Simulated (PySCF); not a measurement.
A PySCF script (with the pyscf-properties extension) for the NMR shieldings of `CC#C[SiH2][C@@H](Br)[Si@@H](C)F`, C5H10BrFSi2, on a GFN2-xTB geometry:

```python
import basis_set_exchange as bse
import numpy as np
from pyscf import gto, dft
from pyscf.prop import nmr

atoms = """
C     4.520020    0.388817   -0.194577
C     3.121626    0.324471   -0.545722
C     1.954940    0.274755   -0.847186
Si    0.154038    0.201524   -1.215133
C    -0.650396   -0.678301    0.289286
Br   -0.301350    0.416720    1.900791
Si   -2.520114   -1.001151    0.237969
C    -3.493834    0.579751   -0.098967
F    -2.728233   -2.006672   -1.018239
H     4.977655    1.267085   -0.649456
H     4.624710    0.454312    0.888142
H     5.036092   -0.503579   -0.548128
H    -0.403877    1.555066   -1.299861
H    -0.118272   -0.608398   -2.404525
H    -0.121821   -1.610653    0.485864
H    -2.961737   -1.761091    1.398522
H    -3.200837    1.028998   -1.044812
H    -4.558101    0.370301   -0.149405
H    -3.340310    1.317298    0.682578
"""
names = dict.fromkeys(["C", "Si", "Br", "F", "H"], "pcSseg-1")
basis = {el: gto.basis.parse(bse.get_basis(n, elements=[el], fmt="nwchem")) for el, n in names.items()}
mol = gto.M(atom=atoms, basis=basis, charge=0, verbose=0)
mf = dft.RKS(mol, xc="PBE0")
mf.grids.level = 2
mf.grids.alignment = dft.numint.BLKSIZE   # the property module wants whole blocks of grid points
mf.conv_tol = 1e-9
mf.kernel()

calc = nmr.RKS(mf)   # GIAO
C = mf.mo_coeff
Co = C[:, mf.mo_occ > 0]
resp = mf.gen_response(singlet=True, hermi=2)
def vind(x):   # induced exchange potential for any number of trial vectors
    d = np.einsum("pi,xij,qj->xpq", C, 2 * x.reshape(-1, C.shape[1], Co.shape[1]), Co, optimize=True)
    return np.einsum("xpq,pi,qj->xij", resp(d - d.transpose(0, 2, 1)), C, Co, optimize=True).ravel()
mo1, _ = nmr.rhf.solve_mo1(calc, with_cphf=vind)
sigma = calc.kernel(mo1)
for i, s in enumerate(sigma):   # ppm
    print("%2d %-2s %9.2f" % (i, mol.atom_pure_symbol(i), np.trace(s) / 3))
```

Problem. What are the results?

Solution. 
```
 0 C     180.87
 1 C      71.34
 2 C     106.74
 3 Si    413.40
 4 C     158.62
 5 Br   2437.70
 6 Si    336.97
 7 C     190.64
 8 F     358.99
 9 H      29.56
10 H      29.53
11 H      29.61
12 H      27.26
13 H      26.90
14 H      28.96
15 H      26.48
16 H      31.46
17 H      31.37
18 H      31.25
```

These numbers come from an equivalent density-fitted implementation of the same equations, which agrees with the script to about 0.01 ppm for H and up to a few tenths of a ppm for heavy atoms, so last digits may differ.

Relativistic effects, spin–orbit coupling among them, are left out; they matter for Br and for the light atoms bonded to it.

Size and cost of the density-fitted run: 241 basis functions, 2.3 min wall time on 1 thread of an Arm Neoverse N1, shared host; peak memory 1.1 GiB.
